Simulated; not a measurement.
`N=[C]([SiH3])[InH2]` + `C[O][Ga]([SH])[O]C` → `C[O][Ga]([SH])[O][SiH3]` + `C[C](=N)[InH2]`  (redistribution)

Isolated molecules relaxed with PBE0-D4/def2-TZVP; ΔE leaves out vibrations. CBS: MP2 limit from def2 TZ/QZ plus the TZ coupled-cluster correction, frozen cores. DFT in def2-TZVPP. Elements past krypton have def2 core potentials. For Ga, In outer-core shells are correlated without core-valence functions, which leaves a few kJ/mol of doubt a bond. Scalar relativity is left out up to krypton. Each species was taken in one conformer, which may not be the lowest. Close contacts that the SMILES don't draw, and that count in the energies: In···N 2.55 Å in `C[C](=N)[InH2]`.

```
         level  ΔE (kJ/mol)
     r2SCAN-D4       -195.5
CCSD/CBS(def2)       -200.9
```

Task: What does CCSD(T)/CBS give? (An estimate is asked.)

Result: the program gave: -197.9 kJ/mol. The listed levels differ from it by 2.4, -3.0 kJ/mol.

Largest T1 diagnostic among the species: 0.015.

In def2-TZVPP, CCSD(T) changes the Hartree–Fock value by +15.2 kJ/mol (the triples alone add +3.0 kJ/mol) and MP2 changes it by +6.5 kJ/mol. From PBE to PBE0 (25 % exact exchange), in def2-TZVPP and without D4, ΔE moves by −12.2 kJ/mol.

CCSD(T)/CBS has its own doubt, a few kJ/mol and more with outer-core shells, so smaller differences from it don't rank the levels.

Wall times of runs on species here (10 to 13 atoms): PBE0-D4/def2-TZVPP single point (4 runs), 1.1 to 3.9 s each on 2 to 4 threads, plus one NVIDIA H100 GPU for 2 of the runs; PBE0-D4/def2-TZVP vibrational analysis (2 runs), 51 s to 3.3 min each on 4 threads. They ran on various AMD EPYC and Arm Neoverse processors. The hosts and some GPUs were shared, and the program was a development build.
